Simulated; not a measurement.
Ts I, 117 electrons, occupied as [Rn] 5f14 6d10 7s2 7p5 (a chosen configuration; the ground configuration is not known). All-electron calculation, scalar-relativistic Kohn-Sham, SCAN, spin-polarised, spherical densities, finite nucleus; open shells are filled with parallel spins first (spin-orbit coupling, left out, can overturn this in heavy ions); meta-GGA in the generalised Kohn-Sham scheme; Fermi nuclear charge, rms radius 6.13 fm (estimated from 0.836 A^(1/3) + 0.57 fm). Program: a radial shooting solver on a logarithmic mesh with Libxc functionals.

Unscreened Slater integrals over Kohn-Sham orbitals (eV). They are taken over the spin-up orbitals.

integral     value
F0(7p,7p)   8.7416
F2(7p,7p)   4.7532
F0(7p,7s)   10.100
G1(7p,7s)   4.8898
F0(7p,6d)   10.720
F2(7p,6d)   3.6148
G1(7p,6d)   1.4187
G3(7p,6d)   1.1790
F0(7p,6p)   11.031
F2(7p,6p)   2.6896
G0(7p,6p)  0.38948
G2(7p,6p)  0.55114
F0(7s,7s)   12.877
F0(7s,6d)   14.617
G2(7s,6d)   4.7094
F0(7s,6p)   15.484
G1(7s,6p)   1.9562
F0(6d,6d)   18.154
F2(6d,6d)   9.8021
F4(6d,6d)   6.6635
F0(6d,6p)   20.306
F2(6d,6p)   10.366
G1(6d,6p)   11.889
G3(6d,6p)   7.5719
F0(6p,6p)   23.805
F2(6p,6p)   13.124

Derived for the open shells (J is the average intra-shell exchange parameter used in DFT+U). 7p: J = F2/5 = 0.9506 eV.

The run behind this needed 0.54 s (wall time) on one thread (processor not recorded).
